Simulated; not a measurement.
All-electron atom: Lr V in [Rn] 5f12 7s1 (not the ground configuration).

Calculated with a radial shooting solver on a logarithmic mesh with Libxc functionals: Dirac Kohn-Sham, PBEsol, spin-unpolarised, spherical densities, point nucleus; open shells fill j = l - 1/2 first.

Energy parts (hartree):
total: -37772.8155
kinetic: 50232.3930
electron-nucleus: -101059.1879
Hartree: 13638.5352
exchange-correlation: -584.5557

Orbitals (lengths in bohr, moments of r in powers of bohr; <r^-3> diverges for s and p1/2; r(max) is where P^2 peaks):
orbital,occ.,eigenvalue (hartree),r(max),<r^-3>,<r^4>,small-component weight
1s1/2,2,-5654.002,0.006453,-,1.035e-07,1.68e-01
2s1/2,2,-1106.071,0.04033,-,0.00001318,4.05e-02
2p1/2,2,-1069.443,0.02770,-,7.263e-06,4.07e-02
2p3/2,4,-817.9831,0.03821,53680,0.00001721,3.25e-02
3s1/2,2,-290.2237,0.1149,-,0.0004700,1.41e-02
3p1/2,2,-273.7660,0.1056,-,0.0003906,1.41e-02
3p3/2,4,-214.1230,0.1262,14010,0.0007293,1.16e-02
3d3/2,4,-189.6435,0.09608,2522,0.0004478,1.15e-02
3d5/2,6,-178.4962,0.1013,1800,0.0005297,1.10e-02
4s1/2,2,-80.01199,0.2546,-,0.009058,5.34e-03
4p1/2,2,-72.40024,0.2498,-,0.008982,5.23e-03
4p3/2,4,-55.98845,0.2883,3932,0.01554,4.30e-03
4d3/2,4,-44.40537,0.2746,681.0,0.01528,4.08e-03
4d5/2,6,-41.55461,0.2851,470.6,0.01759,3.87e-03
4f5/2,6,-26.28962,0.2363,123.9,0.01575,3.53e-03
4f7/2,8,-25.48363,0.2408,114.0,0.01682,3.44e-03
5s1/2,2,-20.23495,0.5145,-,0.1426,1.91e-03
5p1/2,2,-17.04960,0.5239,-,0.1628,1.79e-03
5p3/2,4,-12.66751,0.5995,1043,0.2850,1.43e-03
5d3/2,4,-8.10935,0.6300,157.3,0.4192,1.20e-03
5d5/2,6,-7.46572,0.6530,106.4,0.4908,1.13e-03
6s1/2,2,-4.39940,1.060,-,3.026,4.95e-04
6p1/2,2,-3.39028,1.136,-,4.431,4.13e-04
6p3/2,4,-2.61266,1.334,175.9,8.612,2.96e-04
5f5/2,6,-2.35214,0.7477,17.19,1.838,6.88e-04
5f7/2,6,-2.24514,0.7629,15.42,2.053,6.58e-04
7s1/2,1,-1.39201,2.372,-,71.32,1.11e-04

The highest occupied level is 7s1/2 at -37.879 eV. Summed over all electrons, <r^2> = 47.87 bohr^2, which gives a Langevin (diamagnetic) susceptibility term of -37.9 x 10^-6 cm^3/mol.

The calculation behind this needed 0.21 s (wall time) on one thread (processor not recorded).
